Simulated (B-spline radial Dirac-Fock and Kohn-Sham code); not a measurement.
Electron momentum distribution of Am²³⁺: Compton profiles

System: americium as Am²³⁺, [Xe] 4f14 5d4.

Input file task.json (cfg lists n, l and occupation; rrms is the nuclear radius in fm):

```json
{"items": [{
  "Z": 95,
  "q": 23,
  "cfg": [[1, 0, 2], [2, 0, 2], [2, 1, 6], [3, 0, 2], [3, 1, 6], [3, 2, 10], [4, 0, 2], [4, 1, 6], [4, 2, 10], [4, 3, 14], [5, 0, 2], [5, 1, 6], [5, 2, 4]],
  "A": 243,
  "rrms": 5.9048,
  "do": ["scatter"],
  "s": [0.0, 0.05, 0.1, 0.15, 0.2, 0.25, 0.3, 0.35, 0.4, 0.45, 0.5, 0.6, 0.7, 0.8, 0.9, 1.0, 1.1, 1.2, 1.4, 1.6, 1.8, 2.0, 2.5, 3.0, 3.5, 4.0, 5.0, 6.0],
  "pz": [0, 0.1, 0.2, 0.3, 0.4, 0.5, 0.6, 0.8, 1.0, 1.2, 1.4, 1.6, 1.8, 2.0, 2.5, 3.0, 4.0, 5.0, 7.0, 10.0, 15.0, 20.0, 30.0, 40.0, 60.0, 100.0],
  "hv_scatter": [1000, 5000, 8047.8, 20000, 100000, 200000, 500000, 1000000]
}]}
```

Run with: `python xray_run.py task.json out`

The computed values come from a radial atomic solver: the impulse approximation on Dirac-Fock orbitals of the configuration average with a finite nucleus. pz is in atomic units of momentum; subshell profiles are per electron, for a selection of subshells; open shells are spread over both j values by their weights.

```
 pz   J total   J 3p3/2   J 3d5/2   J 4p1/2   J 5d5/2
  0     4.263    0.0364    0.0242    0.0681     0.117
0.3     4.253    0.0364    0.0242    0.0681     0.117
0.4     4.245    0.0364    0.0242    0.0681     0.117
0.5     4.235    0.0364    0.0242    0.0681     0.117
0.6     4.222    0.0364    0.0242    0.0681     0.117
0.8     4.188    0.0364    0.0242    0.0680     0.117
  1     4.144    0.0364    0.0242    0.0680     0.117
1.2     4.090    0.0364    0.0242    0.0679     0.117
1.4     4.024    0.0364    0.0242    0.0678     0.116
1.6     3.947    0.0364    0.0242    0.0676     0.115
1.8     3.860    0.0363    0.0242    0.0674     0.114
  2     3.763    0.0363    0.0242    0.0670     0.111
2.5     3.491    0.0363    0.0242    0.0657     0.102
  3     3.199    0.0361    0.0242    0.0635    0.0863
  4     2.676    0.0357    0.0242    0.0566    0.0488
  5     2.304    0.0348    0.0241    0.0468    0.0211
  7     1.776    0.0317    0.0239    0.0253   0.00752
 10     1.119    0.0238    0.0226   0.00757   0.00550
 15    0.5621    0.0100    0.0175   0.00483  0.000848
 20    0.3236   0.00330    0.0111   0.00297  0.000552
 30    0.1314   0.00158   0.00318  0.000409  0.000283
 40   0.06384   0.00130  0.000813  0.000278  8.04e-05
 60   0.02119  0.000397  6.51e-05  0.000159  6.45e-06
100  0.005119  3.14e-05  1.33e-06  2.43e-05    < 1e-6
```

J(0) = 4.263. The 5p3/2 subshell gives the largest part, 14 %.

Mean momentum ⟨p⟩ by subshell (a.u.): 1s1/2 119, 2s1/2 42.1, 2p1/2 54.5, 2p3/2 42.9, 3s1/2 20.8, 3p1/2 24.7, 3p3/2 21.2, 3d3/2 25.5, 3d5/2 24.5, 4s1/2 11.2, 4p1/2 12.6, 4p3/2 11.2, 4d3/2 12.6, 4d5/2 12.2, 4f5/2 13.4, 4f7/2 13.2, 5s1/2 6.03, 5p1/2 6.56, 5p3/2 6.00, 5d3/2 6.42, 5d5/2 6.27.
